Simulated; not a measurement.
The numbers below are computed, except where a source is named.
All-electron atom: Rh12+ in [Ar] 3d10 4s1.5 4p3.5 (fractional occupations, a model configuration).

Code: a radial shooting solver on a logarithmic mesh with Libxc functionals. Model: scalar-relativistic Kohn-Sham, PBEsol, spin-unpolarised, spherical densities, point nucleus.

Energy parts (Ry):
| part | energy |
|---|---|
| total | -9467.10212 |
| kinetic | 9808.10339 |
| electron-nucleus | -22226.50680 |
| Hartree | 3206.20531 |
| exchange-correlation | -254.90401 |

Orbitals (lengths in bohr, moments of r in powers of bohr; <r^-3> diverges for s and p1/2; r(90%) holds 90 % of the orbital's charge):
| orbital | occ. | eigenvalue (Ry) | <r^-3> | <r^2> | r(90%) | <r^4> |
|---|---|---|---|---|---|---|
| 1s | 2 | -1711.511 | - | 0.001439 | 0.0585 | 5.373e-06 |
| 2s | 2 | -264.3839 | - | 0.02374 | 0.219 | 0.0009683 |
| 2p | 6 | -238.9928 | 3245 | 0.01868 | 0.201 | 0.0006930 |
| 3s | 2 | -62.19650 | - | 0.1729 | 0.573 | 0.04575 |
| 3p | 6 | -53.83820 | 572.9 | 0.1746 | 0.584 | 0.04891 |
| 3d | 10 | -40.52231 | 78.24 | 0.1592 | 0.579 | 0.04713 |
| 4s | 1.5 | -22.38184 | - | 0.8848 | 1.26 | 1.107 |
| 4p | 3.5 | -19.68222 | 126.0 | 0.9812 | 1.34 | 1.382 |
| 4d | 0 | -15.52780 | 15.34 | 1.171 | 1.48 | 2.041 |
| 5s | 0 | -11.29759 | - | 3.048 | 2.30 | 12.55 |

The highest occupied level is 4p at -267.79 eV. The density falls to 0.001 e/bohr^3 at r = 2.04 bohr.

Run time: the run behind this took 0.11 s of wall time on one thread (processor not recorded).
